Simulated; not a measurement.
Ideal-gas functions of BF2H4NSi, SMILES `N[SiH2]B(F)F` at 400 K and 1 bar, from a frequency run at PBE0-D4/def2-TZVP.

Molar mass 94.93 g/mol, point group Cs (symmetry number 1), electronic degeneracy 1, moments of inertia 72.421, 227.698, 291.424 u Å². Harmonic wavenumbers (cm⁻¹, unscaled): 34, 112, 117, 286, 316, 365, 419, 584, 609, 740, 841, 873, 910, 917, 1256, 1356, 1586, 2210, 2215, 3601, 3691.

Use S(trans) = R[1.5 ln M + 2.5 ln T − 1.1517]; rotational temperatures θ = 24.2544 K / I; S(rot) = R[ln(√π/σ · √(T³/θAθBθC)) + 1.5]; for each mode x = 1.438777 ν̃/T, S = R[x/(eˣ − 1) − ln(1 − e⁻ˣ)] and H = RT x/(eˣ − 1); 1 cm⁻¹ = 0.0119627 kJ/mol; R = 8.31446 J/(mol·K).

Question: By hand: the entropy, in J/(mol·K).

Answer: Translation 171.7. Rotation: θ = 0.3349, 0.1065, 0.0832 K, giving 116.1. Vibration, mode by mode: 25.79, 15.93, 15.57, 8.44, 7.68, 6.62, 5.65, 3.52, 3.28, 2.26, 1.70, 1.55, 1.39, 1.36, 0.51, 0.37, 0.19, 0.03, 0.03, 0.00, 0.00, in all 101.9. Electronic 0.0. Sum 389.7 J/(mol·K).

Question: By hand: H − E and G − E in kJ/mol, counted from the electronic energy.

Answer: Zero-point energy ½ × 23038 × 0.0119627 = 137.8; thermal vibration 20.0; translation, rotation and pV give 4 RT = 13.3. H − E = 171.1 kJ/mol, and G − E = 171.1 − 400 × 389.7/1000 = 15.2 kJ/mol.

Vibration gives 26 % of the entropy, 57.3 J/(mol·K) of it from the modes under 150 cm⁻¹: soft modes count most, and the harmonic formula is weakest for them. The sum counts one conformer and one mirror image; others add a mixing term.

Wall times of runs on this molecule (9 atoms): PBE0-D4/def2-TZVP relaxation, 22 s; PBE0-D4/def2-TZVP vibrational analysis, 52 s. They ran on 2 threads of AMD EPYC 9R45. The hosts were shared, and the program was a development build.
